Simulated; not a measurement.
All-electron calculation, non-relativistic Kohn-Sham, LDA (Slater exchange, VWN5 correlation), spin-polarised, spherical densities, point nucleus; open shells are filled with parallel spins first (spin-orbit coupling, left out, can overturn this in heavy ions). Program: a radial shooting solver on a logarithmic mesh with Libxc functionals. Response by self-consistent Sternheimer equations with the Hartree and adiabatic LDA kernel. Estimate the static dipole polarisabilities of Kr7+ ([Ar] 3d10 4s1) and Cu ([Ar] 3d10 4s1) and the C6 coefficients of the three pairs.

Answer. alpha = 1.786 and 41.50 bohr^3; C6 = 2.181 (Kr7+-Kr7+), 20.02 (Kr7+-Cu), 266.5 (Cu-Cu) hartree bohr^6.

Time and hardware: of two timed runs behind this, the shorter took 1.3 s of wall time and the longer 1.5 s, on one thread (processor not recorded).
